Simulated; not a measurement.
Species: Po IX. Configuration: [Kr] 4d10 4f14 5s1 5p6 5d9 (not the ground configuration).

Calculated with a radial shooting solver on a logarithmic mesh with Libxc functionals: Dirac Kohn-Sham, PW91, spin-unpolarised, spherical densities, point nucleus; open shells fill j = l - 1/2 first.

Energy parts (eV):
part                       energy
total                  -604845.04
kinetic                 710937.53
electron-nucleus      -1527519.34
Hartree                 222755.65
exchange-correlation    -11018.88

Orbitals (lengths in bohr, moments of r in powers of bohr):
| orbital | occ. | eigenvalue (eV) | <r> | <r^2> | small-component weight |
|---|---|---|---|---|---|
| 1s1/2 | 2 | -93243.89 | 0.01553 | 0.0003352 | 1.03e-01 |
| 2s1/2 | 2 | -16911.35 | 0.06464 | 0.005014 | 2.40e-02 |
| 2p1/2 | 2 | -16258.43 | 0.05290 | 0.003516 | 2.41e-02 |
| 2p3/2 | 4 | -13800.56 | 0.06208 | 0.004694 | 2.10e-02 |
| 3s1/2 | 2 | -4193.966 | 0.1681 | 0.03246 | 8.10e-03 |
| 3p1/2 | 2 | -3899.091 | 0.1587 | 0.02943 | 8.04e-03 |
| 3p3/2 | 4 | -3346.804 | 0.1754 | 0.03572 | 7.15e-03 |
| 3d3/2 | 4 | -2866.188 | 0.1521 | 0.02715 | 7.04e-03 |
| 3d5/2 | 6 | -2749.596 | 0.1571 | 0.02884 | 6.81e-03 |
| 4s1/2 | 2 | -1066.128 | 0.3697 | 0.1544 | 2.82e-03 |
| 4p1/2 | 2 | -937.3724 | 0.3702 | 0.1560 | 2.72e-03 |
| 4p3/2 | 4 | -800.1805 | 0.4049 | 0.1863 | 2.38e-03 |
| 4d3/2 | 4 | -591.3835 | 0.4073 | 0.1915 | 2.18e-03 |
| 4d5/2 | 6 | -565.7610 | 0.4183 | 0.2017 | 2.09e-03 |
| 4f5/2 | 6 | -294.1007 | 0.4241 | 0.2136 | 1.74e-03 |
| 4f7/2 | 8 | -288.0791 | 0.4299 | 0.2195 | 1.71e-03 |
| 5s1/2 | 1 | -285.3630 | 0.7997 | 0.7149 | 8.15e-04 |
| 5p1/2 | 2 | -239.2695 | 0.8433 | 0.7982 | 7.32e-04 |
| 5p3/2 | 4 | -210.6282 | 0.9214 | 0.9520 | 6.29e-04 |
| 5d3/2 | 4 | -143.4392 | 1.064 | 1.281 | 4.71e-04 |
| 5d5/2 | 5 | -139.3087 | 1.091 | 1.346 | 4.51e-04 |
| 6s1/2 | 0 | -108.3452 | 1.669 | 3.088 | 2.34e-04 |
| 6p1/2 | 0 | -93.7113 | 1.810 | 3.635 | 2.03e-04 |
| 6p3/2 | 0 | -87.0389 | 1.940 | 4.168 | 1.82e-04 |
| 5f5/2 | 0 | -73.4321 | 1.587 | 2.884 | 2.14e-04 |
| 5f7/2 | 0 | -72.9696 | 1.602 | 2.935 | 2.10e-04 |
| 6d3/2 | 0 | -66.0014 | 2.286 | 5.810 | 1.43e-04 |
| 6d5/2 | 0 | -64.9506 | 2.321 | 5.991 | 1.41e-04 |

The highest occupied level is 5d5/2 at -139.31 eV. Summed over all electrons, <r^2> = 24.94 bohr^2, which gives a Langevin (diamagnetic) susceptibility term of -19.8 x 10^-6 cm^3/mol. The density falls to 0.001 e/bohr^3 at r = 2.52 bohr.

Timing: the run behind this took 0.19 s on one thread (processor not recorded).
